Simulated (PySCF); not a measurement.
A side-by-side comparison of computed properties.

First species: AsGeH₁₀NSi₂.
SMILES: `[SiH3][N]([SiH3])[GeH2][AsH2]`

Second species: C₆H₆N₂S.
Z-matrix (Å and degrees, PBE0-D3(BJ)/def2-SVP geometry), rows numbered from 1:
```
N 
C   1  1.3448
S   2  1.6528  1  122.22
C   2  1.4852  1  115.36  3   178.53
C   4  1.3995  2  120.81  1   154.08
C   5  1.3873  4  119.00  2   179.93
C   6  1.3967  5  118.56  4    -0.47
N   7  1.3294  6  123.26  5    -0.79
C   8  1.3279  7  117.87  6     1.01
H   1  1.0114  2  121.84  3   168.94
H   1  1.0122  2  117.98  3     1.26
H   5  1.0928  4  118.56  2     0.25
H   6  1.0919  5  121.02  4   179.47
H   7  1.0961  6  120.28  5   179.51
H   9  1.0971  4  120.19  2    -2.12
```

Levels: B3LYP/def2-SVPD for dipole moment, HOMO energy, LUMO energy, HOMO–LUMO gap, static isotropic polarisability and electronic spatial extent ⟨r²⟩ about the centre of nuclear charge; TDDFT B3LYP/def2-SVPD for lowest singlet excitation; TDA B3LYP/def2-SVPD for lowest triplet excitation (Tamm–Dancoff); ΔSCF B3LYP/def2-SVPD for vertical ionisation energy; PBE0-D3(BJ)/def2-SVP for rotational constant A and rotational constant C. Geometries: PBE0-D3(BJ)/def2-SVP. Each structure is a single optimised conformer of the isolated species, non-relativistic unless stated. Electronic properties by PySCF.

Dipoles, sizes and rotational constants follow the conformer. The torsions of the flexible species, by atom-mapped SMILES:
- `[SiH3:1][N:2]([SiH3:3])[GeH2:4][AsH2:5]`: Si1–N2–Ge4–As5 84°, H–As5–Ge4–N2 -48°, H–As5–Ge4–N2 44°
- `[NH2:1][C:2](=[S:3])[c:4]1[cH:5][cH:6][cH:7][n:8][cH:9]1`: N1–C2–C4–C5 154°, H–N1–C2–S3 169°, H–N1–C2–S3 1°

| property | column X | column Y |
| --- | --- | --- |
| dipole moment | 0.35 D | 2.50 D |
| HOMO energy | -6.84 eV | -6.16 eV |
| LUMO energy | -0.61 eV | -2.28 eV |
| HOMO–LUMO gap | 6.23 eV | 3.88 eV |
| lowest singlet excitation | 5.46 eV | 2.78 eV |
| lowest triplet excitation (Tamm–Dancoff) | 4.82 eV | 2.48 eV |
| static isotropic polarisability | 127.0 au | 111.2 au |
| vertical ionisation energy | 8.61 eV | 8.33 eV |
| electronic spatial extent ⟨r²⟩ about the centre of nuclear charge | 1890 bohr² | 1453 bohr² |
| rotational constant A | 1.768 GHz | 3.168 GHz |
| rotational constant C | 0.632 GHz | 0.749 GHz |

Which column belongs to which species?

Column X is the first species and column Y the second. The first has 15 atoms and 110 electrons, the second 15 and 72.

How does each property change from the first species to the second?

dipole moment +2.15 D; HOMO energy +0.68 eV; LUMO energy -1.67 eV; HOMO–LUMO gap -2.35 eV; lowest singlet excitation -2.68 eV; lowest triplet excitation (Tamm–Dancoff) -2.34 eV; static isotropic polarisability -15.8 au; vertical ionisation energy -0.28 eV; electronic spatial extent ⟨r²⟩ about the centre of nuclear charge -437 bohr²; rotational constant A +1.400 GHz; rotational constant C +0.117 GHz.

On the first: S1 lies 0.77 eV below the HOMO–LUMO gap; its leading configuration is HOMO→LUMO+1, weight 0.52, beside HOMO→LUMO, weight 0.41. The vertical singlet–triplet gap S1 − T1 is 0.64 eV (TDDFT singlet less Tamm–Dancoff triplet; S1: HOMO→LUMO+1, weight 0.52, beside HOMO→LUMO, weight 0.41; T1: HOMO→LUMO, weight 0.90). Relativistic effects, spin–orbit coupling among them, are left out although an element past zinc is present.

On the second: The dipole equals about 8.3 × 10⁻³⁰ C·m (1 D = 3.33564 × 10⁻³⁰ C·m). The ΔSCF ionisation energy exceeds −ε(HOMO) by 2.17 eV with B3LYP.

Wall times with 15 atoms in the input: PBE0-D3(BJ)/def2-SVP geometry optimisation (2 runs), 70 s to 3.6 min each; TDDFT B3LYP/def2-SVPD (2 runs), 2.4 to 3.9 min each. They ran on one thread (processor not recorded). This isn't a like-for-like benchmark.
